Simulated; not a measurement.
Reactions of C3H7NO2 (`CC(N)=C(O)O`).

Calculated with an electronic-structure code (gas phase, PBE0-D4/def2-TZVP geometries, no zero-point term in ΔE). CCSD(T)/CBS is the MP2 limit (def2-TZVPP, def2-QZVPP) plus CCSD(T) − MP2 in def2-TZVPP, frozen cores. This one scheme is used for every species, atoms too. For atomizations the MP2-based limit and the directly extrapolated one differ by several kJ/mol either way, and by 10 to 25 for some Ge, Se and Sn compounds, so smaller differences from it don't rank the levels. Double bonds are as drawn, so ΔE can hold a change between cis and trans. DFT in def2-TZVPP. No spin–orbit coupling; open shells (•) take unrestricted orbitals. Spin–orbit coupling would lower the free atoms: a little for C, O. One conformer a species, not always the lowest.

```json
{"reaction": "`CC(N)=C(O)O` + H₂ → `NC=C(O)O` + CH₄", "ωB97M-V (kJ/mol)": "-74", "B2PLYP (kJ/mol)": "-78", "CCSD(T)/CBS(def2) (kJ/mol)": "-69"}
{"reaction": "`CC(N)=C(O)O` → `CC(O)NC=O`", "ωB97M-V (kJ/mol)": "-71", "B2PLYP (kJ/mol)": "-77", "CCSD(T)/CBS(def2) (kJ/mol)": "-68"}
{"reaction": "`CC(N)=C(O)O` + `CBBO` → `CBBOC` + `NC=C(O)O`", "ωB97M-V (kJ/mol)": "42", "B2PLYP (kJ/mol)": "42", "CCSD(T)/CBS(def2) (kJ/mol)": "49"}
{"reaction": "`CC(N)=C(O)O` → 3 C• + 7 H• + N• + 2 O•", "ωB97M-V (kJ/mol)": "5208", "B2PLYP (kJ/mol)": "5133", "CCSD(T)/CBS(def2) (kJ/mol)": "5184"}
{"reaction": "`CC(N)=C(O)O` + HCl → `CC(Cl)=C(O)O` + NH₃", "ωB97M-V (kJ/mol)": "4", "B2PLYP (kJ/mol)": "4", "CCSD(T)/CBS(def2) (kJ/mol)": "3"}
{"reaction": "`CC(N)=C(O)O` → `[CH2]` (triplet) + `NC=C(O)O`", "ωB97M-V (kJ/mol)": "433", "B2PLYP (kJ/mol)": "422", "CCSD(T)/CBS(def2) (kJ/mol)": "435"}
{"reaction": "`CC(N)=C(O)O` → `CO/C=C(/N)O`", "ωB97M-V (kJ/mol)": "52", "B2PLYP (kJ/mol)": "49", "CCSD(T)/CBS(def2) (kJ/mol)": "56"}
{"reaction": "`CC(N)=C(O)O` + `C=C1N[SiH2]1` → `C=C1[SiH2]N1C` + `NC=C(O)O`", "ωB97M-V (kJ/mol)": "11", "B2PLYP (kJ/mol)": "9", "CCSD(T)/CBS(def2) (kJ/mol)": "16"}
{"reaction": "`CC(N)=C(O)O` + H₂ → `CC=C(O)O` + NH₃", "ωB97M-V (kJ/mol)": "-82", "B2PLYP (kJ/mol)": "-85", "CCSD(T)/CBS(def2) (kJ/mol)": "-82"}
{"reaction": "`CC(N)=C(O)O` → `C/N=C(\\O)OC`", "ωB97M-V (kJ/mol)": "-3", "B2PLYP (kJ/mol)": "-7", "CCSD(T)/CBS(def2) (kJ/mol)": "3"}
```

Largest T1 diagnostic: 0.014, for `C=C1N[SiH2]1`.

Wall-clock times of runs on species here (2 to 13 atoms): PBE0-D4/def2-TZVPP single point (16 runs), 0.05 to 3.4 s each on 2 to 4 threads; CCSD(T)/def2-QZVPP single point (5 runs), 0.15 to 10 s each on 2 threads; wB97M-V/def2-TZVPP single point (16 runs), 0.15 to 12 s each on 2 to 4 threads; MP2/def2-QZVPP single point (11 runs), 16 to 32 s each on 2 to 4 threads; CCSD(T)/def2-TZVPP single point (16 runs), 0.1 s to 6.5 min each on 2 to 4 threads; PBE0-D4/def2-TZVP vibrational analysis (15 runs), 0.15 s to 3.4 min each on 2 to 4 threads. They ran on various AMD EPYC, Arm Neoverse and Intel Xeon processors (where recorded). Some hosts were shared, so the times are rough. The program was a development build.
